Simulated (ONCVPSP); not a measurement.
Building the ONCV potential for As (Z = 33) (LDA (Perdew-Zunger), scalar-relativistic).

```
Element                 : As
Generator               : ONCVPSP 4.0.1
Type                    : optimised norm-conserving Vanderbilt (ONCV)
Functional              : LDA (Perdew-Zunger)
Relativity              : scalar-relativistic
Frozen core             : [Ar]
Valence charge          : 15
Reference configuration : 3d10 4s2 4p3
Partial waves           : 4s: rc 1.60 bohr, ncon 4, nbas 8, qcut 4.3 1/bohr, 2 projectors, debl 1.2 Ha; 4p: rc 1.75 bohr, ncon 3, nbas 7, qcut 5.3 1/bohr, 2 projectors, debl 3.8 Ha; 3d: rc 0.60 bohr, ncon 3, nbas 7, qcut 16.6 1/bohr, 2 projectors, debl 3.7 Ha
Local potential         : polynomial inside 0.45 bohr (lpopt 5, dvloc0 6 Ha)
Core correction         : polynomial model core, fcfact 0.45
```

All-electron outer shells of the reference configuration (LDA (Perdew-Zunger), scalar-relativistic, ld1.x):

```
shell  level (eV)  outermost node (bohr)  outermost maximum (bohr)
   3s     -189.50                   0.25                      0.52
   3p     -133.41                   0.22                      0.52
   3d      -40.89                      –                      0.47
   4s      -14.70                   0.73                      1.61
   4p       -5.35                   0.78                      1.97
```

Calculated quality:

* Ghost test: ghosts flagged at negative energy: s at -630.5 eV, p at -105.8 eV; GHOST(+) flagged for s at 136.4 eV; a true bound ghost makes a file unfit for plane-wave use
* Largest excitation error: -10 meV (all-electron minus pseudo) for 3d10 4s2 4p0, out of 4 test configurations
* rms error of d²Exc/dni dnj: 8.01 mHa without and 2.83 mHa with the model core

Generation and tests took about 6.5 s on one core of a shared server CPU.
